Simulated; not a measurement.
Geometry optimisation, RKS BLYP-D4/STO-3G.

input.yaml

```yaml
crystal:
  periodic: [false, false, false]
  atoms:
    - { symbol: C, position_ang: [0.9978, 0.7369, 1.865] }
    - { symbol: "N", position_ang: [1.2274, 0.4612, 0.4546] }
    - { symbol: Si, position_ang: [-0.0838, -0.6125, -0.2173] }
    - { symbol: Al, position_ang: [-0.61458, -2.18002, 1.50264] }
    - { symbol: C, position_ang: [0.50125, -1.49759, -1.71725] }
    - { symbol: O, position_ang: [0.67731, -0.56462, -2.77414] }
    - { symbol: H, position_ang: [1.7983, 1.4114, 2.2615] }
    - { symbol: H, position_ang: [0.9203, -0.125, 2.4632] }
    - { symbol: H, position_ang: [0.0121, 1.3819, 1.9796] }
    - { symbol: H, position_ang: [2.1257, -0.0793, 0.4559] }
    - { symbol: H, position_ang: [-1.27795, 0.22791, -0.51447] }
    - { symbol: H, position_ang: [-1.39911, -1.65682, 2.74907] }
    - { symbol: H, position_ang: [0.43677, -3.38247, 1.67178] }
    - { symbol: H, position_ang: [1.47562, -1.97242, -1.53671] }
    - { symbol: H, position_ang: [-0.26881, -2.24159, -2.00177] }
    - { symbol: H, position_ang: [1.01269, -1.0677, -3.55952] }
basis:
  gaussian: { orbitals: STO-3G }
hamiltonian:
  xc: blyp
  dispersion: d4
relax:
  f_tol: 0.015
  max_steps: 40
```

Command:

```bash
$ dft run input.yaml --threads 1 --pin off --max-ram 2048MiB --backend cpu --events-out ev --progress --plain --runs-dir out
```

Q: Where does it end, and by what steps?

A: The run converged. The force dipped under the threshold on the way, but the program's further checks kept it going. Limits of this set-up: minimal basis. After 17 steps the energy has fallen by 1.049 eV; H12 moved furthest, 0.67 Å.

| step | energy less start (eV) | largest force component (eV/Å) | accepted |
| --- | --- | --- | --- |
| 0 | 0.0000 | 4.697 | yes |
| 1 | -0.8869 | 1.113 | yes |
| 2 | -1.0213 | 0.472 | yes |
| 3 | -1.0370 | 0.200 | yes |
| 4 | -1.0418 | 0.049 | yes |
| 5 | -1.0431 | 0.067 | yes |
| 6 | -1.0440 | 0.045 | yes |
| 7 | -1.0453 | 0.046 | yes |
| 8 | -1.0459 | 0.121 | yes |
| 9 | -1.0463 | 0.131 | yes |
| 10 | -1.0466 | 0.133 | yes |
| 11 | -1.0481 | 0.051 | yes |
| 12 | -1.0484 | 0.018 | yes |
| 13 | -1.0486 | 0.023 | yes |
| 14 | -1.0488 | 0.017 | yes |
| 15 | -1.0489 | 0.012 | yes |
| 16 | -1.0490 | 0.015 | yes |
| 17 | -1.0490 | 0.014 | yes |

```xyz
16
Properties=species:S:1:pos:R:3
C 1.088 1.024 1.814
N 1.340 0.366 0.457
Si -0.040 -0.738 -0.024
Al -0.618 -2.383 1.523
C 0.512 -1.496 -1.700
O 0.499 -0.425 -2.744
H 1.950 1.677 2.075
H 0.930 0.320 2.676
H 0.182 1.665 1.737
H 2.204 -0.248 0.622
H -1.141 0.181 -0.311
H -1.754 -2.175 2.506
H 0.176 -3.672 1.599
H 1.534 -1.952 -1.589
H -0.167 -2.348 -1.980
H 0.846 -0.956 -3.578
```

Whether the end is a true minimum wasn't checked by a vibrational analysis.

Run time: 93 s on 1 thread of Arm Neoverse V1, with other jobs on the host, peak memory 0.18 GiB.
